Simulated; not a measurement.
C2H3S, SMILES `C=C[S+]` (charge 1, multiplicity 3).

Cartesian coordinates (Å):
```xyz
6

C     -0.4948    -0.4938    -0.2860
C      0.3129     0.4892     0.2432
S      1.9370     0.2983     0.5434
H     -1.5455    -0.2894    -0.4517
H     -0.1149    -1.4742    -0.5456
H     -0.0948     1.4700     0.4967
```
Charge +1, spin multiplicity 3.

### Question
Give the natural occupations of the active orbitals, the CASSCF energy and the corrected energy for frozen-core fic-MRCISD+Q@CASSCF(6e,6o)/cc-pVTZ // B3LYP-D3(BJ)/def2-TZVP.

### Answer

```json
{
 "natural_occupations": "1.97, 1.93, 1.00, 1.00, 0.07, 0.03",
 "CASSCF energy": "-474.7648 Ha",
 "corrected_energy": "-475.2046 Ha",
 "weight_of_the_reference": "0.884"
}
```
